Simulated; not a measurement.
Correlation energies from several functionals, in hartree. Species: P8+ [He] 2s2 2p3; H 1s1. Method: non-relativistic Kohn-Sham, exchange-only LDA, spin-polarised, spherical densities, point nucleus; computed with a radial shooting solver on a logarithmic mesh with Libxc functionals. Every spin shell is full or empty, so the densities are truly spherical. Functionals are evaluated on that one density, not self-consistently.

functional	P8+	H
PW92	-0.59654	-0.021565
PZ	-0.58556	-0.021704
Wigner	-0.28980	0
Chachiyo	-0.57779	-0.021607
PBE	-0.21188	-0.0056618
PBEsol	-0.25907	-0.0075997
LYP	-0.25204	0
P86	-0.26031	-0.0026443
PW91	-0.24821	-0.0062563
TPSS	-0.21752	0
revTPSS	-0.22337	0
SCAN	-0.21667	0
r2SCAN	-0.21854	0
B95	-0.27738	0
Tao-Mo	-0.18541	0

Of two timed runs behind this, the shorter needed 0.03 s of wall time and the longer 0.05 s, on one thread (processor not recorded).
